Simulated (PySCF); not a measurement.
The numbers below are computed, except where a source is named.
# SiGe3H9

SiGe3H9 is a small molecule (built as: Ge site whose three back bonds go to SiH3, GeH3, GeH3), neutral, doublet. The structure, one conformer, was relaxed in the gas phase by PBE0-D3(BJ)/def2-SVP. No frequency run checks that it is a minimum.

SMILES: [SiH3][Ge]([GeH3])[GeH3]

Coordinates in Å:
```
Ge1     0.140   -0.025   -0.634
Si2    -1.086    2.003   -0.434
Ge3     2.281    0.008    0.504
Ge4    -1.168   -2.018   -0.193
H5     -2.191    2.026   -1.442
H6     -0.174    3.161   -0.681
H7     -1.688    2.149    0.930
H8      3.175   -1.125   -0.032
H9      2.978    1.359    0.257
H10     2.107   -0.188    2.025
H11    -1.652   -2.047    1.273
H12    -2.401   -2.053   -1.115
H13    -0.311   -3.271   -0.451
```

EPR values by unrestricted B3LYP, IGLO-III on Si, def2-TZVP-core on Ge, pcH-1 on H (-core: s and p functions uncontracted, three tight s functions added).

Question: Predict g and the largest hyperfine couplings. Where does the spin sit?

Answer: g = 2.0015, 2.0356, 2.0358. The spin sits on Ge1 (89 %, bonded to 2 Ge + 1 Si) by Mulliken populations.
```csv
atom,isotope,isotropic (MHz),"dipolar, principal values (MHz)"
Ge1,73Ge,-110.2,"-65.8, 32.8, 33.0"
H11,1H,74.0,"-1.7, -0.7, 2.4"
H10,1H,73.8,"-1.7, -0.7, 2.3"
H7,1H,70.0,"-2.3, -0.1, 2.4"
Si2,29Si,-7.1,"-5.9, 1.6, 4.3"
H5,1H,2.4,"-2.2, -1.0, 3.2"
```

Question: How do the isotropic couplings move with BHandHLYP?

Answer: Ge1 -110.2 to -127.0 MHz, H11 74.0 to 70.8 MHz, H10 73.8 to 70.7 MHz, H7 70.0 to 66.6 MHz.

Hyperfine couplings lack scalar relativity, which matters from Cu on.

Run times: of two timed runs behind this (inputs of 13 atoms), the shorter took 12 min of wall time and the longer 14 min, on one thread of Arm Neoverse V1. The hosts were shared, so the times are rough.
